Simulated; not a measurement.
Polarisability of neutral astatine, [Hg] 6p5, at imaginary frequency. All-electron calculation, non-relativistic Kohn-Sham, LB94 model potential, spin-polarised, spherical densities, point nucleus; open shells are filled with parallel spins first (spin-orbit coupling, left out, can overturn this in heavy ions); relativity is left out, which matters for an element this heavy. Program: a radial shooting solver on a logarithmic mesh with Libxc functionals. Response by self-consistent Sternheimer equations with the Hartree and adiabatic LDA kernel.

w (hartree),alpha1(iw) (bohr^3)
0.00266,38.55
0.0143,38.50
0.0360,38.21
0.0697,37.28
0.118,35.16
0.186,31.30
0.280,25.69
0.413,19.15
0.605,12.98
0.892,8.094
1.35,4.733
2.12,2.592
3.59,1.250
6.94,0.4604
17.5,0.1075

Static values: alpha1 = 38.56 bohr^3 (5.714 angstrom^3; uncoupled 64.91). C6 = 474.8, triple-dipole C9 = 13040 atomic units. One-pole (London) frequency 4 C6 / (3 alpha1^2) = 0.426 hartree, against 0.404 for minus the highest occupied eigenvalue. Recommended static value: 42 bohr^3 (Schwerdtfeger and Nagle, 2023 table).

The run behind this needed 1.8 s of wall time on one thread (processor not recorded).
